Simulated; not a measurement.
A set of 12 reactions (redistribution), with CCSD(T)/CBS values in kJ/mol:

```tsv
reaction	ΔE
`CB(N)O` + `[CH3][InH][CH2][SiH3]` → `CB(N)[SiH3]` + `[CH3][InH][CH2]O`	263.8
`F[CH]([AlH2])[SiH3]` + `[SiH3][NH][AlH][SeH]` → `F[CH]([AlH2])[SiH2][SiH3]` + `[NH2][AlH][SeH]`	52.6
`[SeH]C1BO1` + `[F][In]([F])[Cl]` → `[F][In]([Cl])[SeH]` + `FC1BO1`	-45.3
`[OH][GeH]([OH])[Cl]` + `O[SiH](O)[SiH](Cl)Cl` → `[OH][GeH]([OH])[OH]` + `O[SiH](Cl)[SiH](Cl)Cl`	36.6
`CB[SiH2]Cl` + `[CH3][Al]([F])[F]` → `FB[SiH2]Cl` + `[CH3][Al]([CH3])[F]`	62.5
`[OH][AlH][CH2]O[SiH3]` + `F[SiH2]B[SiH3]` → `[SiH3]B[SiH3]` + `[OH][AlH][CH2]O[SiH2]F`	-22.9
`C[CH]([AlH2])[AlH][SiH3]` + `FBCF` → `F[CH2][AlH][SiH3]` + `C[CH]([AlH2])BF`	-1.8
`C[S][Cd][Cl]` + `BO[SiH2]Br` → `[Cl][Cd][Br]` + `BO[SiH2]SC`	-28.2
`C[SiH2]BBr` + `B/C=C/O[SiH3]` → `BB[SiH2]C` + `[SiH3]O/C=C\Br`	191.2
`C=C[SiH2]S` + `F[SiH](F)[S][GeH3]` → `C=C[SiH2]S[SiH](F)F` + `[SH][GeH3]`	1.0
`C[Se][Al]([Cl])[Cl]` + `O[B-]1(O)OC(C(F)(F)F)=CC(C(F)(F)F)=[O+]1` → `FC(F)(F)C1=CC(C(F)(F)F)=[O+][Al-]([Cl])([Cl])[O]1` + `C[Se]B(O)O`	-112.2
`N[Si]1(F)CO1` + `O[SiH2][Se][SiH3]` → `O[Si]1(F)CO1` + `N[SiH2][Se][SiH3]`	5.6
```

Calculated with an electronic-structure code (gas phase, PBE0-D4/def2-TZVP geometries, no zero-point term in ΔE). CCSD(T)/CBS is the MP2 limit (def2-TZVPP, def2-QZVPP) plus CCSD(T) − MP2 in def2-TZVPP, frozen cores. This one scheme is used for every species. Double bonds are as drawn, so ΔE can hold a change between cis and trans. DFT in def2-TZVPP. B3LYP here is the variant with VWN-RPA as its local correlation; programs differ in this. Elements past krypton have def2 core potentials. For Br, Cd, Ge, In, Se outer-core shells are correlated without core-valence functions, which leaves a few kJ/mol of doubt a bond. Scalar relativity is left out up to krypton. Each species was taken in one conformer, which may not be the lowest.

Task: Give the mean, mean absolute and largest difference (level minus CCSD(T)/CBS, kJ/mol) for: PBE-D4, r2SCAN-D4, PBE0-D4, ωB97X-V, ωB97M-V, B2PLYP, PBE, r2SCAN, PBE0, B3LYP, HF/def2-QZVPP, MP2/def2-QZVPP, HF/CBS(def2), MP2/CBS(def2). (Best estimate.)

Result: The calculation gave: 
| level | mean | mean absolute | largest |
| --- | --- | --- | --- |
| PBE-D4 | -5.4 | 8.6 | -28.0 |
| r2SCAN-D4 | -2.4 | 3.6 | -8.3 |
| PBE0-D4 | -4.2 | 6.1 | -14.8 |
| ωB97X-V | -3.1 | 3.8 | -11.2 |
| ωB97M-V | -1.4 | 3.1 | -7.1 |
| B2PLYP | -0.5 | 2.5 | 4.4 |
| PBE | -5.0 | 9.4 | -28.6 |
| r2SCAN | -2.2 | 3.7 | -8.2 |
| PBE0 | -3.8 | 6.5 | -15.1 |
| B3LYP | -3.0 | 5.3 | -14.6 |
| HF/def2-QZVPP | -0.7 | 9.3 | -21.5 |
| MP2/def2-QZVPP | 3.6 | 4.0 | 13.5 |
| HF/CBS(def2) | -0.7 | 9.3 | -21.9 |
| MP2/CBS(def2) | 3.6 | 4.1 | 14.3 |

The largest T1 diagnostic in the set is 0.016, for `[F][In]([F])[Cl]` (customary mark 0.02).

CCSD(T)/CBS is a level of theory with its own doubt, and the functionals carry their triple-zeta basis error, so these figures describe this set and don't rank the functionals.

Wall times of runs on species here (3 to 19 atoms): PBE-D4/def2-TZVPP single point (48 runs), 1.5 to 6.5 s each on 2 to 11 threads, plus one NVIDIA H100 GPU for 6 of the runs; r2SCAN-D4/def2-TZVPP single point (48 runs), 2.3 to 11 s each on 2 to 11 threads, plus one NVIDIA H100 GPU for 6 of the runs; B97M-V/def2-TZVPP single point (29 runs), 2.8 to 17 s each on 2 to 11 threads, plus one NVIDIA H100 GPU for 2 of the runs; MP2/def2-QZVPP single point (45 runs), 3.1 to 55 s each on 2 to 11 threads, plus one NVIDIA H100 GPU for 7 of the runs; PBE0-D4/def2-TZVP relaxation (47 runs), 8.5 s to 2.7 min each on 2 to 11 threads, plus one NVIDIA H100 GPU for 7 of the runs; PBE0-D4/def2-TZVP vibrational analysis (27 runs), 33 s to 3.9 min each on 2 to 4 threads. They ran on various AMD EPYC, Arm Neoverse and Intel Xeon processors (where recorded). Some hosts and some GPUs were shared, so the times are rough. The program was a development build.
